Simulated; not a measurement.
**Cost against result**

Saddle point of CH$_{5}$ClGaN, closed shell (CH₅ClGaN ([CH3][Ga]([NH2])[Cl]) → CH₂ClGa ([CH2][Ga][Cl]) + NH₃ (still joined by a long Ga–N bond); bonds formed: N2–H4; bonds broken: C3–H4; bonds weakened to dative contacts: Ga1–N2), PBE0-D4/def2-TZVP structure:

```xyz
9
angstrom
Ga -0.4320 0.7049 0.6737
N 1.2717 -0.1807 0.0170
C -1.2235 -0.3711 -0.6713
H 0.2725 -0.7248 -0.5338
Cl -0.2311 1.6782 2.5651
H 1.9791 0.3031 -0.5233
H 1.7362 -0.8185 0.6530
H -1.1309 0.1450 -1.6360
H -2.2419 -0.7362 -0.5445
```

Barriers are electronic and count from the start structure reached by relaxing down the imaginary mode.

Basis: as named in each row; cores frozen in the correlated methods. Filled d shells of the heavier atoms are correlated. The def2 sets are not built for correlating such inner shells, so the correlated values are less sure here. B3LYP uses VWN-RPA correlation. Extrapolation: Hartree–Fock as exp(−7.88 √X), correlation as X^−2.97.

Times are rough, for one single point on 4 threads of a shared host (Arm Neoverse N1).

The estimate by CCSD(T) at an estimated basis limit (MP2 extrapolated from triple and quadruple zeta, plus CCSD(T) − MP2 in triple zeta) is 71.09 kcal/mol.

| method | basis | time (s) | barrier (kcal/mol) | method less estimate |
| --- | --- | --- | --- | --- |
| HF | STO-3G | under 1 | 111.77 | 40.69 |
| SPW92 | def2-SVP | under 1 | 56.71 | -14.37 |
| PBE-D4 | def2-SVP | 1 | 59.90 | -11.19 |
| B3LYP-D4 | 6-31G | 1 | 72.10 | 1.01 |
| PBE-D4 | STO-3G | 2 | 74.17 | 3.08 |
| PBE0-D4 | def2-SVP | 2 | 66.37 | -4.71 |
| SPW92 | def2-TZVPP | 2 | 58.25 | -12.84 |
| PBE-D4 | def2-TZVPP | 3 | 61.39 | -9.69 |
| BLYP-D4 | def2-TZVPP | 3 | 63.58 | -7.51 |
| B3LYP-D4 | def2-TZVPP | 4 | 68.41 | -2.68 |
| BHLYP-D4 | def2-TZVPP | 4 | 75.27 | 4.18 |
| PBE0-D4 | def2-TZVPP | 5 | 67.38 | -3.71 |
| CAM-B3LYP-D4 | def2-TZVPP | 5 | 71.95 | 0.86 |
| r2SCAN-D4 | def2-TZVPP | 6 | 66.38 | -4.70 |
| r2SCAN0-D4 | def2-TZVPP | 8 | 70.30 | -0.79 |
| wB97M-V | def2-SVP | 8 | 69.44 | -1.65 |
| CCSD(T) | def2-SVP | 8 | 72.12 | 1.03 |
| B2PLYP | def2-TZVPP | 8 | 70.02 | -1.07 |
| PBE-QIDH | def2-TZVPP | 8 | 71.48 | 0.39 |
| RPA on PBE | def2-TZVPP | 8 | 69.11 | -1.97 |
| wB97X-V | def2-TZVPP | 12 | 73.09 | 2.00 |
| B97M-V | def2-TZVPP | 14 | 68.49 | -2.60 |
| wB97M-V | def2-TZVPP | 14 | 70.82 | -0.27 |
| MP2 | def2-QZVPP | 30 | 70.67 | -0.42 |
| CCSD(T) | def2-TZVPP | 180 | 70.90 | -0.18 |

All methods are single points on the PBE0-D4 structures.

The T1 diagnostic stays at or below 0.014. The restricted Hartree–Fock reference is unstable towards an unrestricted one at one or more of these structures.

Labels in which every atom is bracketed show which atoms are joined, not bond orders.
